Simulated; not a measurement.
Total energies of CuBr2(NCMe)2 (C4H6Br2CuN2) from the program at PBE0-D4/def2-TZVP, gas phase (1 Eh = 27.2114 eV = 2625.5 kJ/mol). The reference geometry is relaxed at PBE-D4/def2-SVP.

Cartesian coordinates in Å:
```
Cu 1.047 -0.021 -0.742
Br 2.872 1.444 -0.989
N 0.894 0.171 1.279
C 1.245 0.408 2.368
C 1.743 0.731 3.692
H 2.749 1.189 3.603
H 1.819 -0.185 4.313
H 1.066 1.450 4.196
Br 1.786 -1.656 -2.266
N -0.910 -0.100 -1.290
C -1.825 -0.348 -1.973
C -2.911 -0.699 -2.868
H -3.749 -1.158 -2.307
H -2.542 -1.426 -3.620
H -3.285 0.202 -3.395
```

```json
{"state": "charge 0 doublet", "geometry": "reference", "energy (Eh)": "-7053.40003"}
{"state": "charge 1 triplet", "geometry": "reference", "energy (Eh)": "-7053.10699"}
{"state": "charge 1 triplet", "geometry": "relaxed at PBE-D4/def2-SVP", "energy (Eh)": "-7053.13209"}
{"state": "charge -1 singlet", "geometry": "reference", "energy (Eh)": "-7053.47273"}
{"state": "free Cu atom (doublet)", "geometry": "–", "energy (Eh)": "-1640.24417"}
{"state": "free Br atom (doublet)", "geometry": "–", "energy (Eh)": "-2573.81189"}
{"state": "free N atom (quartet)", "geometry": "–", "energy (Eh)": "-54.54382"}
{"state": "free C atom (triplet)", "geometry": "–", "energy (Eh)": "-37.80537"}
{"state": "free H atom (doublet)", "geometry": "–", "energy (Eh)": "-0.50104"}
```

Question: Work out the vertical ionisation energy to the triplet.

Answer: E(charge 1 triplet) − E(charge 0 doublet) = -7053.10699 − (-7053.40003) = 0.29304 Eh = 7.97 eV. For comparison, −ε of the highest occupied level of the spin that leaves is 6.18 eV at this level, 1.79 eV less.

Question: Work out the vertical electron affinity, to the singlet.

Answer: E(charge 0 doublet) − E(charge -1 singlet) = -7053.40003 − (-7053.47273) = 0.07270 Eh = 1.98 eV. The basis lacks diffuse functions, which makes affinities too small.

Question: Give the fundamental gap IE − EA, the Mulliken electronegativity (IE + EA)/2 and the hardness (IE − EA)/2.

Answer: From the values in Eh: IE − EA = 0.29304 − 0.07270 = 0.22034 Eh = 6.00 eV; (IE + EA)/2 = 4.98 eV; (IE − EA)/2 = 3.00 eV.

Question: How much does the charge 1 triplet relax, and what is the adiabatic ionisation energy?

Answer: Relaxation: -7053.10699 − (-7053.13209) = 0.02510 Eh = 0.68 eV. Adiabatic ionisation energy: 0.26794 Eh = 7.29 eV, without zero-point energy. Bonds change on the way (0 lost, 1 formed), so the relaxed form is another species. In the charge 1 triplet, Br2 and Br9 lie 2.88 Å apart (atoms count from 1), so these atoms are partly bonded to each other.

Question: What is the binding energy per atom against free atoms?

Answer: Atoms: 1 × (-1640.24417) + 2 × (-2573.81189) + 2 × (-54.54382) + 4 × (-37.80537) + 6 × (-0.50104) = -7051.18331 Eh. Binding: -7051.18331 − (-7053.40003) = 2.21672 Eh = 60.32 eV, or 4.02 eV for each of 15 atoms (no zero-point energy, no counterpoise term).

Run times: 4 timed runs behind this (PBE0-D4/def2-TZVP single point; inputs of 15 atoms) needed 17 to 69 s of wall time each, on 4 threads of Arm Neoverse V2. Launch command: `dft run in.yaml --threads 4 --pin off --events-out ev --progress --plain --max-ram 6963MiB`. The hosts were shared, and the program was a development build.
